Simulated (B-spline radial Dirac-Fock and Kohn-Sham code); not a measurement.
These are calculated numbers from a radial finite-basis atomic code; the model is Dirac-Fock densities.

Q: This computed X-ray form factor belongs to an atom or ion in its tabulated ground configuration. Which?

```csv
sin θ/λ (Å⁻¹),f₀
0.15,23.858
0.17,23.818
0.4,23.018
0.48,22.603
0.79,20.474
1.11,17.729
1.31,15.933
1.84,11.617
2.59,7.682
```

A: Gd⁴⁰⁺, with 24 electrons in [Ar] 3d6. f₀ tends to the number of electrons as s goes to zero, which the first rows give only roughly, and the rate of fall reflects the nuclear charge, 64.

Q: This computed X-ray form factor belongs to an atom or ion in its tabulated ground configuration. Which?

```
sin θ/λ (Å⁻¹)      f₀
         0.09  13.995
          0.2  13.973
          0.3  13.939
         0.53  13.812
         0.95  13.413
          1.4  12.785
          1.7  12.282
         3.03   9.771
         5.41   6.488
```

A: Fm⁸⁶⁺, with 14 electrons in [Ne] 3s2 3p2. f₀ tends to the number of electrons as s goes to zero, which the first rows give only roughly, and the rate of fall reflects the nuclear charge, 100.
